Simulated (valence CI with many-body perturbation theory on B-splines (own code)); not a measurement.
**Sensitivity of CI+MBPT for Og LXXXVII**

Calculated by configuration interaction combined with many-body perturbation theory (CI+MBPT): four valence electrons over a frozen Dirac-Fock core [Ar] 3d10, a basis of 6 s, 6 p, 5 d, 3 f, 1 g functions for each j, with the one-electron correlation potential Σ1, the two-electron term Σ2, the three-electron term Σ3, Breit, model QED; selected CI, second order for the rest, scaled by the run's own slope (own B-spline code, finite nucleus).

The last digits are not significant, and no measured levels were compared; by estimate large intervals hold to a few tenths of a per cent, small ones and those within an open d or f shell to about a per cent. The start configuration was taken from a lighter ion of the sequence.

The reference run has the lowest level (4s^2 4p1/2^2) J=0 and an ionisation energy of 9008.00 eV. Its largest variational space holds 9998 state functions.

Levels are named by their leading jj configuration (3d3/2^4 stands for four electrons in 3d with j = 3/2), which in mixed levels can hold well under half, so a name can repeat and another be missing.

Changed runs:
A. cutoff of virtual states (hartree) 27848 → 13500
B. hole-hole ladder in Σ2 on → off
C. natural orbitals for correlation on → off
D. box radius (bohr) 1.3173 → 0.28 (bad on purpose)

Excitation energies of the reference run in cm⁻¹, and shifts in cm⁻¹:

| Level | Reference | A | B | C |
| --- | --- | --- | --- | --- |
| (4s^2 4p1/2 4p3/2) J=1 | 10569500 | -224 | -248 | -1549 |
| (4s^2 4p1/2 4p3/2) J=2 | 10625100 | -224 | -228 | -1448 |
| (4s 4p1/2^2 4p3/2) J=2 | 12362300 | -110 | -201 | -1806 |
| (4s 4p1/2^2 4p3/2) J=1 | 12568500 | -116 | -140 | -1582 |
| (4s^2 4p1/2 4d3/2) J=2 | 13140800 | -278 | -293 | -1803 |
| (4s^2 4p1/2 4d3/2) J=1 | 13441600 | -270 | -161 | -1302 |
| (4s 4p1/2^2 4d3/2) J=1 | 14953800 | -164 | -230 | -1944 |
| (4s 4p1/2^2 4d3/2) J=2 | 15021300 | -163 | -190 | -1807 |
| (4s^2 4p1/2 4d5/2) J=2 | 15076800 | -287 | -285 | -1943 |
| (4s^2 4p1/2 4d5/2) J=3 | 15100200 | -287 | -259 | -1728 |
| (4s 4p1/2^2 4d5/2) J=3 | 16851900 | -173 | -242 | -2157 |
| (4s 4p1/2^2 4d5/2) J=2 | 16975300 | -172 | -174 | -1831 |
| Ionisation energy (eV) | 9008.00 | -0.037 | -0.07 | -0.49 |

Run D: It gave no result. The program said: "need at least one array to concatenate".

Run times: 5 timed runs behind this (1 unconverged or failed) lasted 10 to 22 s of wall time each (median 22 s), on one thread of Arm Neoverse V2. The hosts were shared with other jobs.
